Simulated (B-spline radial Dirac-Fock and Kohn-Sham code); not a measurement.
# Electron momentum distribution of Pa⁶¹⁺: Compton profiles

System: Pa⁶¹⁺ in the configuration [Ar] 3d10 4s2.

Input of the calculation (task.json; shells as n, l, electrons):

```json
{"items": [{
  "Z": 91,
  "q": 61,
  "cfg": [[1, 0, 2], [2, 0, 2], [2, 1, 6], [3, 0, 2], [3, 1, 6], [3, 2, 10], [4, 0, 2]],
  "A": 231,
  "rrms": 5.6995,
  "do": ["scatter"],
  "s": [0.0, 0.05, 0.1, 0.15, 0.2, 0.25, 0.3, 0.35, 0.4, 0.45, 0.5, 0.6, 0.7, 0.8, 0.9, 1.0, 1.1, 1.2, 1.4, 1.6, 1.8, 2.0, 2.5, 3.0, 3.5, 4.0, 5.0, 6.0],
  "pz": [0, 0.1, 0.14, 0.18, 0.25, 0.33, 0.45, 0.61, 0.83, 1.1, 1.5, 2.0, 2.8, 3.7, 5.1, 6.8, 9.3, 13.0, 17.0, 23.0, 31.0],
  "hv_scatter": [1000, 5000, 8047.8, 10000, 17479.3, 20000, 50000, 1000000]
}]}
```

Command: `python xray_run.py task.json out`

Calculated with a B-spline atomic structure program, using the impulse approximation on Dirac-Fock orbitals of the configuration average with a finite nucleus. pz is in atomic units of momentum; subshell profiles are per electron, for a selection of subshells; open shells are spread over both j values by their weights.

| pz | J total | J 2s1/2 | J 2p1/2 | J 3d5/2 | J 4s1/2 |
| --- | --- | --- | --- | --- | --- |
| 0 | 0.9212 | 0.0270 | 0.0130 | 0.0246 | 0.0961 |
| 0.45 | 0.9186 | 0.0270 | 0.0130 | 0.0246 | 0.0950 |
| 0.61 | 0.9165 | 0.0270 | 0.0130 | 0.0246 | 0.0941 |
| 0.83 | 0.9126 | 0.0270 | 0.0130 | 0.0246 | 0.0925 |
| 1.1 | 0.9063 | 0.0269 | 0.0130 | 0.0246 | 0.0899 |
| 1.5 | 0.8942 | 0.0268 | 0.0130 | 0.0246 | 0.0849 |
| 2 | 0.8751 | 0.0267 | 0.0130 | 0.0246 | 0.0771 |
| 2.8 | 0.8384 | 0.0264 | 0.0130 | 0.0246 | 0.0627 |
| 3.7 | 0.7935 | 0.0259 | 0.0130 | 0.0246 | 0.0462 |
| 5.1 | 0.7285 | 0.0249 | 0.0130 | 0.0245 | 0.0262 |
| 6.8 | 0.6661 | 0.0235 | 0.0129 | 0.0243 | 0.0153 |
| 9.3 | 0.5872 | 0.0208 | 0.0128 | 0.0234 | 0.0135 |
| 13 | 0.4525 | 0.0163 | 0.0125 | 0.0202 | 0.00893 |
| 17 | 0.3183 | 0.0116 | 0.0118 | 0.0149 | 0.00288 |
| 23 | 0.1901 | 0.00610 | 0.0102 | 0.00758 | 0.00156 |
| 31 | 0.1016 | 0.00223 | 0.00753 | 0.00253 | 0.00102 |

J(0) = 0.9212. The 4s1/2 subshell gives the largest part, 21 %.

Mean momentum ⟨p⟩ by subshell (a.u.): 1s1/2 109, 2s1/2 38.9, 2p1/2 50.4, 2p3/2 40.9, 3s1/2 19.8, 3p1/2 23.5, 3p3/2 20.8, 3d3/2 24.8, 3d5/2 23.9, 4s1/2 12.5.
